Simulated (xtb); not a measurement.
xtb input (GFN1-xTB):

```bash
xtb mol.xyz --gfn 1 --sp --chrg 1 --uhf 1
```
mol.xyz:
```
2

K     -0.00000000    -0.00000000    -2.65869666
I      0.00000000     0.00000000     0.95311767
```

End of the output:

```
         :::::::::::::::::::::::::::::::::::::::::::::::::::::
         ::                     SUMMARY                     ::
         :::::::::::::::::::::::::::::::::::::::::::::::::::::
         :: total energy              -3.836341150519 Eh    ::
         :: gradient norm              0.004442668055 Eh/a0 ::
         :: HOMO-LUMO gap              6.540170438773 eV    ::
         ::.................................................::
         :: SCC energy                -3.836308758600 Eh    ::
         :: -> electrostatic           0.081102049322 Eh    ::
         :: repulsion energy           0.000285355563 Eh    ::
         :: dispersion energy         -0.000317747482 Eh    ::
         :: halogen bond corr.         0.000000000000 Eh    ::
         :: add. restraining           0.000000000000 Eh    ::
         :: total charge               1.000000000000 e     ::
         :::::::::::::::::::::::::::::::::::::::::::::::::::::

           -------------------------------------------------
          |                Property Printout                |
           -------------------------------------------------

    * Orbital Energies and Occupations

         #    Occupation            Energy/Eh            Energy/eV
      -------------------------------------------------------------
         1        2.0000           -1.0627036             -28.9176
         2        1.9980           -0.6127824             -16.6747
         3        1.5010           -0.6068707             -16.5138
         4        1.5010           -0.6068707             -16.5138 (HOMO)
         5                         -0.3665239              -9.9736 (LUMO)
         6                         -0.2744584              -7.4684
         7                         -0.2744584              -7.4684
         8                         -0.2485664              -6.7638
         9                         -0.2478803              -6.7452
        10                         -0.2478803              -6.7452
        11                         -0.2194780              -5.9723
        12                         -0.2194780              -5.9723
        13                         -0.1122460              -3.0544
      -------------------------------------------------------------
                  HL-Gap            0.2403468 Eh            6.5402 eV
             Fermi-level           -0.5467822 Eh          -14.8787 eV

  Mulliken/CM5 charges         n(s)   n(p)   n(d)
     1K     0.83893  0.85770   0.055  0.106  0.000
     2I     0.16107  0.14230   1.986  4.853 -0.000

Wiberg/Mayer (AO) data.
largest (>0.10) Wiberg bond orders for each atom

 ---------------------------------------------------------------------------
     #   Z sym  total        # sym  WBO       # sym  WBO       # sym  WBO
 ---------------------------------------------------------------------------
     1  19 K    0.294 --     2 I    0.294
     2  53 I    0.294 --     1 K    0.294
Note: The following floating-point exceptions are signalling: IEEE_DENORMAL
normal termination of xtb
 ---------------------------------------------------------------------------

 dipole moment from electron density (au)
     X       Y       Z
  -0.0000   0.0000  -4.4342  total (Debye):   11.271

           -------------------------------------------------
          | TOTAL ENERGY               -3.836341150519 Eh   |
          | GRADIENT NORM               0.004442668055 Eh/α |
          | HOMO-LUMO GAP               6.540170438773 eV   |
           -------------------------------------------------

------------------------------------------------------------------------
------------------------------------------------------------------------
 total:
 SCF:
```
